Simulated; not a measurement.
Harmonic frequencies (cm⁻¹) at PBE0-D4/def2-TZVP from the program: 104, 190, 219, 425, 535, 559, 666, 697, 881, 915, 1038, 1064, 1157, 1203, 1338, 1377, 1436, 1629, 1749, 2551, 3089, 3623, 3735, 3756.

Each molecule was computed in one conformer, which needn't be the lowest.

Q: Which molecule is it?
A. `N=C(O)BN`
B. `N=COBN`
C. `NBNC=O`
D. `NB/N=C/O`

A: D.

Wall-clock times of runs on species here: PBE0-D4/def2-TZVP vibrational analysis (4 runs), 2.7 to 4.6 min each. They ran on 2 threads of Arm Neoverse N1 or Arm Neoverse V1. Shared hosts; development build.
